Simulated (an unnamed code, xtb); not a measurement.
# Two isomers of C3H11NO2Si

Structure a: `CC(C)O[Si@H](N)O`, a singlet. Structure b: `CC[Si](O)(O)NC`, a singlet. Both are isolated molecules in the gas phase, relaxed with PBE-D3(BJ)/def2-SVP, each in the lowest conformer that the search found.

Runs give these differences E(b) − E(a): GFN2-xTB +0.545 eV; HF/STO-3G −0.211 eV (at GFN2-xTB geometries); r2SCAN-D4/def2-SVP −0.229 eV (at GFN2-xTB geometries).

Task: Estimate E(b) − E(a) at the level CCSD(T)/def2-SVP + ΔMP2/def2-TZVPP.

Result: Calculated at CCSD(T)/def2-SVP + ΔMP2/def2-TZVPP: E(b) − E(a) = −0.222 eV, so structure b lies lower.

Level by level:

```csv
level,geometry,E(b) − E(a) (eV),departure from the last row (eV),"job, with rough time for the two"
GFN2-xTB,GFN2-xTB,+0.545,+0.767,optimisation
HF/STO-3G,GFN2-xTB,−0.211,+0.011,"single point, 0.44 s"
r2SCAN-D4/def2-SVP,GFN2-xTB,−0.229,−0.007,"single point, 5.1 s"
PBE-D3(BJ)/def2-SVP,PBE-D3(BJ)/def2-SVP,−0.208,+0.014,"optimisation, 79 s"
HF/def2-SVP,PBE-D3(BJ)/def2-SVP,−0.136,+0.086,part of the CCSD(T) run
MP2/def2-SVP,PBE-D3(BJ)/def2-SVP,−0.169,+0.053,part of the CCSD(T) run
CCSD(T)/def2-SVP,PBE-D3(BJ)/def2-SVP,−0.129,+0.093,single point
CCSD(T)/def2-SVP + ΔMP2/def2-TZVPP,PBE-D3(BJ)/def2-SVP,−0.222,,"single point, 2.5 min"
```

As drawn, b has 1 C–Si, 1 C–N, 1 C–H, 1 O–H in place of 1 C–C, 1 C–O, 1 Si–H, 1 N–H.

GFN2-xTB puts the two in the other order. The largest departure from CCSD(T)/def2-SVP + ΔMP2/def2-TZVPP is that of GFN2-xTB, 0.767 eV. The last row adds to CCSD(T) the change of the MP2 difference between the two basis sets, here −0.093 eV.

With thermal terms from frequencies at re-optimised GFN2-xTB minima (ideal gas, soft modes damped towards free rotors, one conformer each, 298.15 K, 1 atm): on the last row, ΔE + ΔZPE = −0.178, ΔH = −0.163, ΔG = −0.204 eV.

The correlated steps freeze 11 core orbitals. Mirror images aren't counted in ΔG. Codes used: unnamed code, xtb 6.7.1; the last row on 4 threads of Arm Neoverse V1 on a shared host.
